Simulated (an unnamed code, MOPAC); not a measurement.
Species: C2H9Si2 (charge -1, singlet). SMILES: [CH2-][SiH](C)[SiH3]

Atoms: C1, Si2, C3, Si4, H5, H6, H7, H8, H9, H10, H11, H12, H13. Bonds: C1-Si2, C1-H5, C1-H6, Si2-C3, Si2-Si4, Si2-H7, C3-H8, C3-H9, C3-H10, Si4-H11, Si4-H12, Si4-H13.

Bond lengths (Å) and angles (degrees) optimised at AM1 with MOPAC; PM7 with MOPAC; HF/STO-3G with the unnamed code; MP2/6-31G* with the unnamed code, each started from the B3LYP-D3(BJ)/def2-TZVP structure (unnamed code) of the last column. A row stands for all coordinates that are equal there; 13 of 30 kinds are shown. 6-31G* holds six Cartesian d functions. No wavenumbers were computed at HF/STO-3G, MP2/6-31G*, so these may be saddle points.

```json
[
 {"coordinate": "C1-Si2", "AM1": "1.628", "PM7": "1.688", "HF/STO-3G": "1.832", "MP2/6-31G*": "1.772", "B3LYP-D3(BJ)/def2-TZVP": "1.768"},
 {"coordinate": "C1-H5", "AM1": "1.093", "PM7": "1.068", "HF/STO-3G": "1.098", "MP2/6-31G*": "1.093", "B3LYP-D3(BJ)/def2-TZVP": "1.089"},
 {"coordinate": "C1-H6", "AM1": "1.093", "PM7": "1.071", "HF/STO-3G": "1.097", "MP2/6-31G*": "1.094", "B3LYP-D3(BJ)/def2-TZVP": "1.091"},
 {"coordinate": "Si2-C3", "AM1": "1.835", "PM7": "1.927", "HF/STO-3G": "1.891", "MP2/6-31G*": "1.914", "B3LYP-D3(BJ)/def2-TZVP": "1.908"},
 {"coordinate": "Si2-Si4", "AM1": "2.582", "PM7": "2.312", "HF/STO-3G": "2.304", "MP2/6-31G*": "2.445", "B3LYP-D3(BJ)/def2-TZVP": "2.433"},
 {"coordinate": "Si2-H7", "AM1": "1.466", "PM7": "1.465", "HF/STO-3G": "1.436", "MP2/6-31G*": "1.512", "B3LYP-D3(BJ)/def2-TZVP": "1.505"},
 {"coordinate": "C3-H8", "AM1": "1.115", "PM7": "1.098", "HF/STO-3G": "1.083", "MP2/6-31G*": "1.095", "B3LYP-D3(BJ)/def2-TZVP": "1.093"},
 {"coordinate": "C3-H9", "AM1": "1.113", "PM7": "1.094 to 1.097", "HF/STO-3G": "1.084", "MP2/6-31G*": "1.096", "B3LYP-D3(BJ)/def2-TZVP": "1.094"},
 {"coordinate": "C1-Si2-C3", "AM1": "117.4", "PM7": "115.3", "HF/STO-3G": "112.7", "MP2/6-31G*": "114.2", "B3LYP-D3(BJ)/def2-TZVP": "114.5"},
 {"coordinate": "C1-Si2-Si4", "AM1": "116.4", "PM7": "115.7", "HF/STO-3G": "124.6", "MP2/6-31G*": "122.7", "B3LYP-D3(BJ)/def2-TZVP": "119.5"},
 {"coordinate": "C3-Si2-Si4", "AM1": "102.7", "PM7": "103.2", "HF/STO-3G": "101.2", "MP2/6-31G*": "99.2", "B3LYP-D3(BJ)/def2-TZVP": "100.7"},
 {"coordinate": "Si2-C1-H5", "AM1": "124.1", "PM7": "124.3", "HF/STO-3G": "105.7", "MP2/6-31G*": "116.9", "B3LYP-D3(BJ)/def2-TZVP": "118.2"},
 {"coordinate": "Si2-C1-H6", "AM1": "124.2", "PM7": "122.8", "HF/STO-3G": "106.3", "MP2/6-31G*": "118.2", "B3LYP-D3(BJ)/def2-TZVP": "118.6"}
]
```

A range marks coordinates that this level makes unequal.

Mean signed difference of all 12 bond lengths from B3LYP-D3(BJ)/def2-TZVP: AM1 -0.013 Å, PM7 -0.034 Å, HF/STO-3G -0.033 Å, MP2/6-31G* 0.005 Å.
